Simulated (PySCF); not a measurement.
CBCl2NO, SMILES O=C=NB(Cl)Cl.

Geometry: PBE-D3(BJ)/def2-SVP. The structure was generated by enumeration, and PubChem lists no compound with its InChIKey, so it may never have been made. One conformer was computed; it need not be the lowest.

Two levels are set side by side: PBE/def2-TZVP (PySCF) and CAM-B3LYP/def2-TZVP (PySCF). Same geometry, gas phase. Differences are taken from unrounded values.

```
quantity                       PBE
---------------------------  -----
orbital gap (eV)              4.65
highest occupied level (eV)  -7.58
lowest empty level (eV)      -2.93
dipole moment (D)             0.24
mean polarisability (bohr³)   62.3
```

Problem. These are the PBE values. What does CAM-B3LYP give? (Estimate from the structure and the level; the computed values follow.)

Solution. 
```
quantity                     CAM-B3LYP  PBE minus CAM-B3LYP
---------------------------  ---------  -------------------
orbital gap (eV)                  9.44                -4.79
highest occupied level (eV)     -10.37                 2.79
lowest empty level (eV)          -0.93                -2.00
dipole moment (D)                 0.33                -0.09
mean polarisability (bohr³)       58.9                  3.4
```

PBE's occupied levels lie high since its potential decays too fast outside the molecule; exact exchange lowers them and widens the gap. Loosely held outer electrons make PBE densities more polarisable. Differences between two approximate levels are no errors against the true value.

Rough cost on one machine, each run with all the roots and properties that it gave: CAM-B3LYP against PBE within a factor of 2.
